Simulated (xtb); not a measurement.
xtb input (GFN2-xTB):

```bash
xtb mol.xyz --gfn 2 --sp --chrg -1 --uhf 1
```
mol.xyz:
```
4

In     0.05733236    -0.09927199    -0.24914289
F     -1.71727642    -0.80244287     0.47243683
F     -0.07684334     1.93697527    -0.24160162
F      1.48197692    -0.59405154     1.12560944
```

Output:

```
           -------------------------------------------------
          |                Calculation Setup                |
           -------------------------------------------------

           -------------------------------------------------
          |                 G F N 2 - x T B                 |
           -------------------------------------------------

        Reference                      10.1021/acs.jctc.8b01176
      * Hamiltonian:
        H0-scaling (s, p, d)           1.850000    2.230000    2.230000
        zeta-weighting                 0.500000
      * Dispersion:
        s8                             2.700000
        a1                             0.520000
        a2                             5.000000
        s9                             5.000000
      * Repulsion:
        kExp                           1.500000    1.000000
        rExp                           1.000000
      * Coulomb:
        alpha                          2.000000
        third order                    shell-resolved
        anisotropic                    true
        a3                             3.000000
        a5                             4.000000
        cn-shift                       1.200000
        cn-exp                         4.000000
        max-rad                        5.000000

          ...................................................
          :                      SETUP                      :
          :.................................................:
          :  # basis functions                  22          :
          :  # atomic orbitals                  21          :
          :  # shells                            9          :
          :  # electrons                        25          :
          :  max. iterations                   250          :
          :  Hamiltonian                  GFN2-xTB          :
          :  restarted?                      false          :
          :  GBSA solvation                  false          :
          :  PC potential                    false          :
          :  electronic temp.          300.0000000     K    :
          :  accuracy                    1.0000000          :
          :  -> integral cutoff          0.2500000E+02      :
          :  -> integral neglect         0.1000000E-07      :
          :  -> SCF convergence          0.1000000E-05 Eh   :
          :  -> wf. convergence          0.1000000E-03 e    :
          :  Broyden damping             0.4000000          :
          :  net charge                         -1          :
          :  unpaired electrons                  1          :
          ...................................................

 iter      E             dE          RMSdq      gap      omega  full diag
   1    -15.7956705 -0.157957E+02  0.735E+00    7.96       0.0  T
   2    -15.8085587 -0.128882E-01  0.441E+00    8.27       1.0  T
   3    -15.8084915  0.672100E-04  0.116E+00    8.38       1.0  T
   4    -15.8090723 -0.580751E-03  0.157E-01    8.41       1.0  T
   5    -15.8090756 -0.327603E-05  0.349E-02    8.40       1.4  T
   6    -15.8090756 -0.411437E-07  0.220E-02    8.40       2.3  T
   7    -15.8090756 -0.290352E-07  0.378E-03    8.40      13.2  T
   8    -15.8090756 -0.372138E-09  0.228E-04    8.40     219.6  T
   9    -15.8090756 -0.457661E-10  0.654E-05    8.40     764.0  T

   *** convergence criteria satisfied after 9 iterations ***

         #    Occupation            Energy/Eh            Energy/eV
      -------------------------------------------------------------
         1        2.0000           -0.5690835             -15.4856
       ...           ...                  ...                  ...
         7        2.0000           -0.2736211              -7.4456
         8        2.0000           -0.2703815              -7.3575
         9        2.0000           -0.2703815              -7.3575
        10        2.0000           -0.2640143              -7.1842
        11        2.0000           -0.2635677              -7.1720
        12        2.0000           -0.2635677              -7.1720
        13        1.0000           -0.1890674              -5.1448 (HOMO)
        14                          0.1194974               3.2517 (LUMO)
        15                          0.1194974               3.2517
        16                          0.1427575               3.8846
        17                          0.2181054               5.9349
        18                          0.2181054               5.9349
       ...                                ...                  ...
        21                          0.6928923              18.8546
      -------------------------------------------------------------
                  HL-Gap            0.3085648 Eh            8.3965 eV
             Fermi-level           -0.1305513 Eh           -3.5525 eV

 SCC (total)                   0 d,  0 h,  0 min,  0.006 sec
 SCC setup                      ...        0 min,  0.000 sec (  2.502%)
 Dispersion                     ...        0 min,  0.000 sec (  2.016%)
 classical contributions        ...        0 min,  0.000 sec (  0.448%)
 integral evaluation            ...        0 min,  0.001 sec ( 17.992%)
 iterations                     ...        0 min,  0.003 sec ( 48.963%)
 molecular gradient             ...        0 min,  0.001 sec ( 24.113%)
 printout                       ...        0 min,  0.000 sec (  3.681%)

         :::::::::::::::::::::::::::::::::::::::::::::::::::::
         ::                     SUMMARY                     ::
         :::::::::::::::::::::::::::::::::::::::::::::::::::::
         :: total energy             -15.806764494566 Eh    ::
         :: gradient norm              0.033412286114 Eh/a0 ::
         :: HOMO-LUMO gap              8.396474525331 eV    ::
         ::.................................................::
         :: SCC energy               -15.809075376196 Eh    ::
         :: -> isotropic ES            0.184553418730 Eh    ::
         :: -> anisotropic ES         -0.001243059959 Eh    ::
         :: -> anisotropic XC         -0.001347286655 Eh    ::
         :: -> dispersion             -0.001630792798 Eh    ::
         :: repulsion energy           0.002310881630 Eh    ::
         :: add. restraining           0.000000000000 Eh    ::
         :: total charge              -1.000000000000 e     ::
         :::::::::::::::::::::::::::::::::::::::::::::::::::::

           -------------------------------------------------
          |                Property Printout                |
           -------------------------------------------------

    * Orbital Energies and Occupations

         #    Occupation            Energy/Eh            Energy/eV
      -------------------------------------------------------------
         1        2.0000           -0.5690835             -15.4856
         2        2.0000           -0.5690835             -15.4856
         3        2.0000           -0.5600177             -15.2389
         4        2.0000           -0.3325654              -9.0496
         5        2.0000           -0.2761015              -7.5131
         6        2.0000           -0.2761015              -7.5131
         7        2.0000           -0.2736211              -7.4456
         8        2.0000           -0.2703815              -7.3575
         9        2.0000           -0.2703815              -7.3575
        10        2.0000           -0.2640143              -7.1842
        11        2.0000           -0.2635677              -7.1720
        12        2.0000           -0.2635677              -7.1720
        13        1.0000           -0.1890674              -5.1448 (HOMO)
        14                          0.1194974               3.2517 (LUMO)
        15                          0.1194974               3.2517
Note: The following floating-point exceptions are signalling: IEEE_DENORMAL
normal termination of xtb
        16                          0.1427575               3.8846
        17                          0.2181054               5.9349
        18                          0.2181054               5.9349
        19                          0.2489380               6.7739
        20                          0.6928923              18.8546
        21                          0.6928923              18.8546
      -------------------------------------------------------------
                  HL-Gap            0.3085648 Eh            8.3965 eV
             Fermi-level           -0.1305513 Eh           -3.5525 eV

     #   Z          covCN         q      C6AA      α(0)
     1  49 In       2.043     0.250   356.819    41.534
     2   9 F        0.681    -0.417    13.750     4.378
     3   9 F        0.681    -0.417    13.750     4.378
     4   9 F        0.681    -0.417    13.750     4.378

 Mol. C6AA /au·bohr⁶  :        850.994290
 Mol. C8AA /au·bohr⁸  :      73515.603782
 Mol. α(0) /au        :         54.666868

Wiberg/Mayer (AO) data.
largest (>0.10) Wiberg bond orders for each atom

 ---------------------------------------------------------------------------
     #   Z sym  total        # sym  WBO       # sym  WBO       # sym  WBO
 ---------------------------------------------------------------------------
     1  49 In   2.584 --     3 F    0.861     4 F    0.861     2 F    0.861
     2   9 F    1.001 --     1 In   0.861
     3   9 F    1.001 --     1 In   0.861
     4   9 F    1.001 --     1 In   0.861
 ---------------------------------------------------------------------------

Topologies differ in total number of bonds
Writing topology from bond orders to xtbtopo.mol

molecular dipole:
                 x           y           z       tot (Debye)
 q only:        0.273      -0.472      -1.185
   full:        0.282      -0.489      -1.227       3.433
molecular quadrupole (traceless):
                xx          xy          yy          xz          yz          zz
 q only:       -3.008      -0.786      -2.101      -1.972       3.415       5.109
  q+dip:       -3.230      -0.844      -2.256      -2.118       3.667       5.485
   full:       -3.667      -0.958      -2.561      -2.404       4.163       6.228

           -------------------------------------------------
          | TOTAL ENERGY              -15.806764494566 Eh   |
          | GRADIENT NORM               0.033412286114 Eh/α |
          | HOMO-LUMO GAP               8.396474525331 eV   |
           -------------------------------------------------

------------------------------------------------------------------------
------------------------------------------------------------------------
 total:
 SCF:
```
